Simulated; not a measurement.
`BN([SiH2]C)[SiH](C)C` + `CNC` → `CN(C)[SiH](C)C` + `BN[SiH2]C`  (ligand exchange at the Si–N bond)

Isolated molecules relaxed with PBE0-D4/def2-TZVP; ΔE leaves out vibrations. CBS: MP2 limit from def2 TZ/QZ plus the TZ coupled-cluster correction, frozen cores. This one scheme is used for every species. DFT in def2-TZVPP. Each species was taken in one conformer, which may not be the lowest.

```json
{"level": "BLYP", "ΔE (kcal/mol)": "-1.5"}
{"level": "CCSD/def2-SVP", "ΔE (kcal/mol)": "0.2"}
{"level": "SCS-MP2/def2-TZVPP", "ΔE (kcal/mol)": "0.7"}
{"level": "CCSD/CBS(def2)", "ΔE (kcal/mol)": "1.0"}
```

(1) What does CCSD(T)/CBS give? (Estimate.)

Largest T1 diagnostic among the species: 0.012.

## Answers

(1) The calculation gave: +1.2 kcal/mol. The listed levels differ from it by -2.7, -1.0, -0.5, -0.2 kcal/mol.

From BLYP to BHLYP (50 % exact exchange), in def2-TZVPP and without D4, ΔE moves by +0.9 kcal/mol. The D4 term adds +1.6 kcal/mol with B3LYP and +0.9 kcal/mol with PBE0; it sums over pairs of atoms, weighted by their polarisabilities, and B3LYP, whose exchange is more repulsive, gets the larger term. In def2-TZVPP, CCSD(T) changes the Hartree–Fock value by +0.9 kcal/mol (the triples alone add +0.2 kcal/mol) and MP2 changes it by +0.8 kcal/mol.

B3LYP here is the variant with VWN-RPA as its local correlation; programs differ in this.

CCSD(T)/CBS has its own doubt, a few kJ/mol and more with outer-core shells, so smaller differences from it don't rank the levels.

Wall times of runs on species here (10 to 21 atoms): PBE0-D4/def2-TZVPP single point (4 runs), 1.8 to 11 s each on 2 to 4 threads, plus one NVIDIA H100 GPU for 2 of the runs; PBE0-D4/def2-TZVP vibrational analysis (2 runs), 67 s to 3.8 min each on 2 threads. The processor was AMD EPYC 7R13 (where recorded). Some hosts and some GPUs were shared, and the program was a development build.
